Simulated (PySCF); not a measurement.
Gas-phase reaction: 2 GaH(CH₃)₂ ⇌ Ga₂H₆ + C₄H₈ (1-butene)

Energies from PySCF, thermal terms from the rigid-rotor harmonic-oscillator model, ideal gas at 1 bar. S°(298 K) at PBE0/def2-TZVP differs from the NASA 1993 table for C₄H₈ (1-butene) (-15 J/mol/K); whether the harmonic model or the table's entry is off was not settled. † marks an energy on the PBE0/def2-TZVP geometry and frequencies. MP2 and CCSD(T) freeze the core. All species are closed-shell singlets. B3LYP is the form with VWN-RPA correlation. Ga: all electrons, no relativistic terms. Methyl groups turn as free rotors in GaH(CH₃)₂. GaH(CH₃)₂, Ga₂H₆: computed as isolated molecules; such fragments, hydroxides, amides, oligomers or adducts are transient or little studied in the gas. MP2 isn't extrapolated to the basis-set limit; its ΔH°(298 K) is 97.4 kJ in def2-SVP and 122.6 kJ in def2-TZVPP. CCSD(T) isn't extrapolated to the basis-set limit. The harmonic model lacks anharmonicity and excited electronic states, which grow with temperature; levels with a mode under 35 cm⁻¹ are left out. Internal rotation in C₄H₈ (1-butene) is treated as a harmonic vibration of one conformer, which makes the entropy rough.

ΔH° and ΔS° at 298 K: B3LYP/def2-TZVP† 104 kJ, -50 J/K; CCSD(T)/def2-SVP† 72 kJ, -50 J/K; HF/def2-TZVP† 97 kJ, -50 J/K; M06-2X/def2-TZVP† 114 kJ, -50 J/K; MP2/def2-SVP† 97 kJ, -50 J/K.

Task: With the heat capacities included, give log10 K (1 bar) at 600, 800, 1200, 1800, 2500 K from B3LYP/def2-TZVP†, CCSD(T)/def2-SVP†, HF/def2-TZVP†, M06-2X/def2-TZVP†, MP2/def2-SVP†.

Result: 
```json
[
 {"T (K)": "600", "B3LYP/def2-TZVP†": "-11.7", "CCSD(T)/def2-SVP†": "-8.9", "HF/def2-TZVP†": "-11.1", "M06-2X/def2-TZVP†": "-12.5", "MP2/def2-SVP†": "-11.1"},
 {"T (K)": "800", "B3LYP/def2-TZVP†": "-9.4", "CCSD(T)/def2-SVP†": "-7.3", "HF/def2-TZVP†": "-8.9", "M06-2X/def2-TZVP†": "-10.0", "MP2/def2-SVP†": "-8.9"},
 {"T (K)": "1200", "B3LYP/def2-TZVP†": "-6.9", "CCSD(T)/def2-SVP†": "-5.5", "HF/def2-TZVP†": "-6.6", "M06-2X/def2-TZVP†": "-7.4", "MP2/def2-SVP†": "-6.6"},
 {"T (K)": "1800", "B3LYP/def2-TZVP†": "-5.2", "CCSD(T)/def2-SVP†": "-4.2", "HF/def2-TZVP†": "-5.0", "M06-2X/def2-TZVP†": "-5.4", "MP2/def2-SVP†": "-5.0"},
 {"T (K)": "2500", "B3LYP/def2-TZVP†": "-4.0", "CCSD(T)/def2-SVP†": "-3.4", "HF/def2-TZVP†": "-3.9", "M06-2X/def2-TZVP†": "-4.2", "MP2/def2-SVP†": "-3.9"}
]
```
